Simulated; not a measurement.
Input (B2GP-PLYP/def2-TZVPD):

Input:
```yaml
crystal:
  periodic: [false, false, false]
  atoms:
    - {symbol: Mn, position_ang: [-0.00000000, -0.00000000, -0.39540770]}
    - {symbol: O, position_ang: [0.00000000, 0.00000000, 1.23564905]}
basis:
  gaussian:
    orbitals: def2-TZVPD
hamiltonian:
  xc: {name: B2GP-PLYP}
magnetization: {spin_polarized: true, initial_magnetization: 5}
correlation: {electrons: outside_noble_gas}
```

Output:

```
WARN dft: RAYON_NUM_THREADS=1 ignored (pool sized by the plan → 1); use --threads N
Functional definition: B2GP-PLYP
integrals: 0.04 GiB planned
683 factors; integrals over basis functions are off by at most 1.5e-3 eV
mean field: 0.36 GiB planned
mean field evaluation 1: about -33344.7176 eV, gradient 3.7e1 eV
mean field evaluation 2: about -33344.8547 eV, gradient 3.7e1 eV
mean field evaluation 4: about -33349.0203 eV, gradient 1.7e1 eV
mean field evaluation 8: about -33350.3591 eV, gradient 1.6e0 eV
mean field evaluation 16: about -33350.5862 eV, gradient 3.2e-2 eV
mean field evaluation 32: about -33348.8385 eV, gradient 1.9e0 eV
mean field evaluation 64: about -33350.5516 eV, gradient 2.3e0 eV
mean field -33350.58620800 eV, -1225.6114373049 hartree, gradient 8.2e-6 eV, S^2 9.248380; 6 other end points of the search recorded, 0 dependent functions left out
10 core orbitals not correlated
reference -33350.58629595 eV, -1225.6114405370 hartree; 9, 4 occupied and 69, 74 virtual orbitals, 683 factors
second order -11.48010359 eV of doubles, -0.00000000 eV of singles
Total energy: -33354.71913325 eV, -1225.7633195062 hartree
```

The determinant is spin-contaminated: <S^2> is 9.25 against 8.75 for a pure state.
